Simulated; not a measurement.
Isomers of CH3GeNO, relaxed with PBE0-D4/def2-TZVP; electronic energies, one conformer each and not always the lowest. Functionals use def2-TZVPP; CBS adds triple-zeta CCSD(T) − MP2 to the MP2 limit of def2-TZVPP and def2-QZVPP.

Outer-core shells of Ge are correlated without core-valence functions. Scalar relativity is left out up to krypton. Spin–orbit coupling is left out.

Task: Order them by energy at frozen-core CCSD(T)/CBS, lowest first. (An estimate is asked.)
A. `O[C]1=[N][GeH2]1`
B. `N=[C]1[O][GeH2]1`
C. `O=C=[N][GeH3]`

Result: C (0.0 kcal/mol), B (43.7 kcal/mol), A (49.5 kcal/mol).

Task: How do r2SCAN-D4, ωB97M-V, B3LYP, B2PLYP place them (kcal/mol, against `O=C=[N][GeH3]`)? (Best estimate.)

Result: Computed: 
| isomer | r2SCAN-D4 | ωB97M-V | B3LYP | B2PLYP |
| --- | --- | --- | --- | --- |
| `O[C]1=[N][GeH2]1` | 53.0 | 52.1 | 55.4 | 55.0 |
| `N=[C]1[O][GeH2]1` | 42.7 | 45.8 | 45.9 | 47.0 |

B3LYP here is the variant with VWN-RPA as its local correlation; programs differ in this.

Wall times of runs on species here (7 atoms): PBE0-D4/def2-TZVPP single point (3 runs), 1.9 to 3 s each; PBE0-D4/def2-TZVP vibrational analysis (3 runs), 85 s to 1.8 min each. They ran on 2 threads of AMD EPYC 7R13 or Arm Neoverse V1. The hosts were shared, and the program was a development build.
